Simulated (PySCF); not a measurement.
## Diatomics of Br with the halogens

PBE with triple-zeta basis sets in PySCF, for the lowest determinant that a PBE0 search found; no spin–orbit coupling. De refers to high-spin ground-configuration atoms. A positive dipole means M(−)Br(+).

```tsv
M	basis	state (unpaired electrons)	Re (Å)	ωe (cm⁻¹)	De (eV)	μ (D)
F	def2-TZVPP	singlet (closed shell)	1.787	649	3.12	1.35
Cl	x2c-TZVPPall	singlet (closed shell)	2.161	429	2.66	0.51
Br	def2-TZVPP	singlet (closed shell)	2.311	314	2.49	n/a
I	x2c-TZVPPall	singlet (closed shell)	2.495	262	2.39	-0.63
At	x2c-TZVPPall	singlet (closed shell)	2.580	234	2.36	-1.25
```

The shortest bond is that of BrF (1.787 Å), the longest that of AtBr (2.580 Å).

The rows differ in basis set, which adds steps of its own.

Relativity is treated differently too: F no relativity; Cl spin-free X2C; Br no relativity; I spin-free X2C; At spin-free X2C.

Down a group bonds as a rule get longer and wavenumbers fall, partly through the reduced mass; this series shows no clear exception.

These are scalar-relativistic numbers at best; spin–orbit coupling would shift them, the dissociation energy most.
